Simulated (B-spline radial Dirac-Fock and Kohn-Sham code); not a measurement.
Model: multi-electron Dirac-Fock with separately optimised hole states, Breit and Lamb-shift corrections added in first order. Program: a B-spline atomic structure program. Free atoms and ions in their tabulated ground configurations, energies from the vacuum level.

Problem. Order these levels by binding energy, lowest first.
A. Re³⁺ 3p1/2
B. Re⁷⁺ 3s
C. Rh⁺ 2p1/2
D. Pm⁺ 3p3/2
E. Ba³⁺ 3s
F. Lr⁵⁺ 4p3/2

Solution. E (1331.5 eV), D (1371.3 eV), F (1600.8 eV), A (2727.3 eV), B (3051.8 eV), C (3164.7 eV).

Values without a named source are computed, but for edge energies of neutral atoms, which are taken from tables.
